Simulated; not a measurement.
Results of a calculation; reference values are marked as such.
Hf3+, 69 electrons, occupied as [Xe] 4f14 5d1.

Code: a radial shooting solver on a logarithmic mesh with Libxc functionals. Model: scalar-relativistic Kohn-Sham, SCAN, spin-polarised, spherical densities, finite nucleus; open shells are filled with parallel spins first (spin-orbit coupling, left out, can overturn this in heavy ions); meta-GGA in the generalised Kohn-Sham scheme; Fermi nuclear charge, rms radius 5.347 fm.

Energy parts (eV):
part                       energy
total                  -410261.03
kinetic                 449402.83
electron-nucleus      -1010115.67
Hartree                 158836.90
exchange-correlation     -8385.08

Orbitals (lengths in bohr, moments of r in powers of bohr; r(90%) holds 90 % of the orbital's charge):
orbital,occ.,eigenvalue (eV),<1/r>,r(90%),<r^4>
1s up,1,-65379.71,83.79,0.0345,6.630e-07
1s down,1,-65379.71,83.79,0.0345,6.630e-07
2s up,1,-11229.40,19.59,0.125,0.0001006
2s down,1,-11229.37,19.59,0.125,0.0001006
2p up,3,-9860.252,17.85,0.117,0.00007823
2p down,3,-9860.224,17.85,0.117,0.00007823
3s up,1,-2590.875,7.253,0.306,0.003718
3s down,1,-2590.881,7.253,0.306,0.003718
3p up,3,-2179.153,6.717,0.312,0.003983
3p down,3,-2179.156,6.717,0.312,0.003983
3d up,5,-1691.245,6.346,0.294,0.003104
3d down,5,-1691.231,6.346,0.294,0.003105
4s up,1,-548.9727,3.063,0.671,0.08879
4s down,1,-548.9398,3.063,0.671,0.08876
4p up,3,-413.2865,2.791,0.723,0.1183
4p down,3,-413.2513,2.791,0.723,0.1182
4d up,5,-237.3868,2.474,0.804,0.1797
4d down,5,-237.3325,2.475,0.804,0.1794
4f up,7,-44.4958,1.919,1.14,0.8912
4f down,7,-44.3308,1.924,1.13,0.8543
5s up,1,-95.5315,1.174,1.63,3.062
5s down,1,-95.1751,1.175,1.63,3.030
5p up,3,-63.3672,0.9841,1.94,6.054
5p down,3,-62.8198,0.9895,1.92,5.878
5d up,1,-27.3724,0.6623,2.92,30.46

The highest occupied level is 5d up at -27.372 eV. The density falls to 0.001 e/bohr^3 at r = 3.26 bohr. The spin density at the nucleus is -1.349 e/bohr^3 (1s -0.037, 2s -0.085, 3s 0.180, 4s 0.199, 5s -1.606).

Empty levels of this run are not shown, since the potential may be unsettled where no density lies.

The run behind this took 0.35 s (wall time) on one thread (processor not recorded).
